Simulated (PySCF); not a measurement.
In(H)(OH)2(SH2) (H5InO2S), SMILES S.[InH]([OH])[OH] (of its parts, which are bonded in the computed structure), neutral, multiplicity 1.

The structure is a stationary point at B3LYP-D3(BJ)/def2-SVP. The structure was generated by enumeration; whether it is a known compound was not checked. The def2 effective core potentials stand for the cores of In; spin–orbit coupling is left out. One conformer was computed; it need not be the lowest.

These are PySCF 2.14.0 with TDA-PBE/def2-SVPD values and carry that method's errors.

Vertical excitations. Gas-phase values at a fixed geometry. State labels are in the subgroup Cs.

Computed excitation energies, oscillator strengths and character:
```
state  symmetry  energy (eV)  λ (nm)      f                                                main pairs
-----  --------  -----------  ------  -----  --------------------------------------------------------
S1           A'         4.87     255  0.046                                            HOMO→LUMO 94 %
S2           A"         4.90     253  0.001                                          HOMO−1→LUMO 99 %
S3           A"         5.41     229  0.003                                        HOMO−1→LUMO+1 88 %
S4           A'         5.44     228  0.023                                          HOMO→LUMO+1 81 %
S5           A"         5.74     216  0.000                                          HOMO→LUMO+2 87 %
S6           A'         5.83     213  0.010                                        HOMO−1→LUMO+2 85 %
S7           A'         5.89     210  0.021  HOMO−2→LUMO 39 %, HOMO−2→LUMO+1 30 %, HOMO−1→LUMO+3 12 %
S8           A"         5.93     209  0.000                        HOMO→LUMO+3 73 %, HOMO−3→LUMO 20 %
S9           A'         5.97     208  0.017                      HOMO−2→LUMO+1 60 %, HOMO−4→LUMO 22 %
S10          A"         5.98     207  0.009    HOMO−1→LUMO+4 50 %, HOMO−3→LUMO 20 %, HOMO→LUMO+3 20 %
T1           A'         4.57     271      0                                            HOMO→LUMO 98 %
T2           A"         4.62     269      0                                          HOMO−1→LUMO 99 %
T3           A'         4.92     252      0                                          HOMO−2→LUMO 96 %
T4           A'         5.08     244      0                                          HOMO→LUMO+1 97 %
```
Triplets are in the Tamm–Dancoff approximation.
